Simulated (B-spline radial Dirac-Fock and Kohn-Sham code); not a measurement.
**Cm⁴⁺ in Watson spheres of different radius**

Level of theory: relaxed Dirac-Fock hole states (ΔSCF) with Breit and QED corrections and a finite nucleus; a radial finite-basis atomic code. The ion, [Rn] 5f6, sits in a hollow sphere of charge Q = -4, a simple model of the Madelung potential. Inside the sphere an electron's potential energy is raised by the constant 14.40·|Q|/R eV, so binding energies fall by about that much as long as the orbitals stay inside.

| radius (Å) | 14.40 |Q|/R (eV) | 1s (eV) | 2s (eV) | 2p1/2 (eV) | 2p3/2 (eV) | 3s (eV) | 3p1/2 (eV) | 3p3/2 (eV) | 3d3/2 (eV) | 3d5/2 (eV) | 4s (eV) | 4p1/2 (eV) | 4p3/2 (eV) | 4d3/2 (eV) | 4d5/2 (eV) | 4f5/2 (eV) | 4f7/2 (eV) | 5s (eV) | 5p1/2 (eV) | 5p3/2 (eV) | 5d3/2 (eV) | 5d5/2 (eV) | 5f (eV) | 6s (eV) | 6p1/2 (eV) | 6p3/2 (eV) |
| --- | --- | --- | --- | --- | --- | --- | --- | --- | --- | --- | --- | --- | --- | --- | --- | --- | --- | --- | --- | --- | --- | --- | --- | --- | --- | --- |
| 1.8 | 32.00 | 128250.1 | 24552.8 | 23673.0 | 18990.7 | 6366.7 | 5968.0 | 4868.1 | 4248.2 | 4033.3 | 1712.7 | 1530.0 | 1234.5 | 945.4 | 891.8 | 509.3 | 495.3 | 410.1 | 334.9 | 262.3 | 149.0 | 138.0 | 19.38 | 72.36 | 46.99 | 33.31 |
| 2.7 | 21.33 | 128260.7 | 24563.4 | 23683.6 | 19001.3 | 6377.3 | 5978.6 | 4878.7 | 4258.8 | 4043.9 | 1723.3 | 1540.6 | 1245.1 | 956.0 | 902.4 | 519.9 | 506.0 | 420.7 | 345.5 | 272.9 | 159.6 | 148.6 | 30.00 | 82.99 | 57.62 | 43.93 |

From the smallest to the largest radius 1s moves by +10.6 eV, while the constant potential alone would give +10.7 eV; the difference comes from charge outside the sphere and its screening.

Values without a named source are computed, but for edge energies of neutral atoms, which are taken from tables.
